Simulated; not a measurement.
Ionisation ladder of lawrencium, from Lr I to Lr XXII. Each ion is in the ground configuration listed by NIST, and IE = E(next ion) - E(this ion). Method: scalar-relativistic Kohn-Sham, PBE, spin-unpolarised, spherical densities, point nucleus; computed with a radial shooting solver on a logarithmic mesh with Libxc functionals.

| species | configuration | E (hartree) | IE, Delta-SCF (eV) | -e(HOMO) (eV) | HOMO | <r> HOMO (bohr) | IE, NIST (eV) | kind | error (eV) |
|---|---|---|---|---|---|---|---|---|---|
| Lr I | [Rn] 5f14 7s2 7p1 | -37549.2144 | 3.862 | 1.897 | 7p | 5.22 | 4.96 | exp. | -1.098 |
| Lr II | [Rn] 5f14 7s2 | -37549.0725 | 14.817 | 11.472 | 7s | 3.17 | 14.54 | theory | +0.277 |
| Lr III | [Rn] 5f14 7s1 | -37548.5279 | 21.903 | 18.278 | 7s | 2.98 | 21.80 | theory | +0.103 |
| Lr IV | [Rn] 5f14 | -37547.7230 | 46.277 | 37.552 | 5f | 0.982 | 43.6 | semi-emp. | +2.677 |
| Lr V | [Rn] 5f13 | -37546.0224 | 64.507 | 55.127 | 5f | 0.951 | 56 | theory | +8.507 |
| Lr VI | [Rn] 5f12 | -37543.6518 | 83.937 | 73.985 | 5f | 0.925 | 80 | theory | +3.937 |
| Lr VII | [Rn] 5f11 | -37540.5672 | 104.43 | 93.971 | 5f | 0.902 | 96 | theory | +8.4 |
| Lr VIII | [Rn] 5f10 | -37536.7293 | 125.91 | 114.98 | 5f | 0.882 | 121 | theory | +4.9 |
| Lr IX | [Rn] 5f9 | -37532.1023 | 148.28 | 136.91 | 5f | 0.864 | 143 | theory | +5.3 |
| Lr X | [Rn] 5f8 | -37526.6532 | 171.49 | 157.96 | 6p | 1.28 | 165 | theory | +6.5 |
| Lr XI | [Rn] 5f7 | -37520.3511 | 195.49 | 177.36 | 6p | 1.25 | 197 | theory | -1.5 |
| Lr XII | [Rn] 5f6 | -37513.1669 | 220.25 | 197.32 | 6p | 1.23 | 216 | theory | +4.2 |
| Lr XIII | [Rn] 5f5 | -37505.0729 | 245.72 | 217.81 | 6p | 1.20 | 244 | theory | +1.7 |
| Lr XIV | [Rn] 5f4 | -37496.0427 | 176.86 | 238.82 | 6p | 1.18 | 269 | theory | -92.1 |
| Lr XV | [Hg] 5f8 6p1 | -37489.5431 | 256.64 | 247.52 | 6p | 1.20 | 290 | theory | -33.4 |
| Lr XVI | [Hg] 5f8 | -37480.1118 | 295.10 | 281.84 | 5f | 0.805 | 322 | theory | -26.9 |
| Lr XVII | [Hg] 5f7 | -37469.2670 | 322.16 | 308.58 | 5f | 0.792 | 344 | theory | -21.8 |
| Lr XVIII | [Hg] 5f6 | -37457.4278 | 349.87 | 335.98 | 5f | 0.780 | 374 | theory | -24.1 |
| Lr XIX | [Hg] 5f5 | -37444.5703 | 378.21 | 364.02 | 5f | 0.768 | 403 | theory | -24.8 |
| Lr XX | [Hg] 5f4 | -37430.6712 | 407.17 | 392.68 | 5f | 0.757 | 431 | theory | -23.8 |
| Lr XXI | [Hg] 5f3 | -37415.7080 | 436.72 | 421.95 | 5f | 0.746 | 459 | theory | -22.3 |
| Lr XXII | [Hg] 5f2 | -37399.6588 | 466.86 | 451.80 | 5f | 0.736 | 487 | theory | -20.1 |

Reference values: NIST Atomic Spectra Database (exp. = measured, semi-emp. = semi-empirical, theory = theoretical value adopted there). The ionisation energy per charge of the ion left behind rises most, in proportion, at Lr II ([Rn] 5f14 7s2), from 3.862 to 7.409 eV. Spin polarisation and multiplet splitting are left out, so open shells lie too high by an amount that depends on their filling. Spin-orbit splitting is averaged out at the scalar-relativistic level. Where the value falls from one ion to the next, the NIST configurations are not the lowest of this model.

Beside tabulated values, note that spin-unpolarised runs miss the spin-polarisation part of the exchange energy of open shells, and scalar-relativistic runs lack spin-orbit coupling.

Cost: 23 timed runs behind this took 0.17 to 0.21 s of wall time each (median 0.18 s), on one thread (processor not recorded).
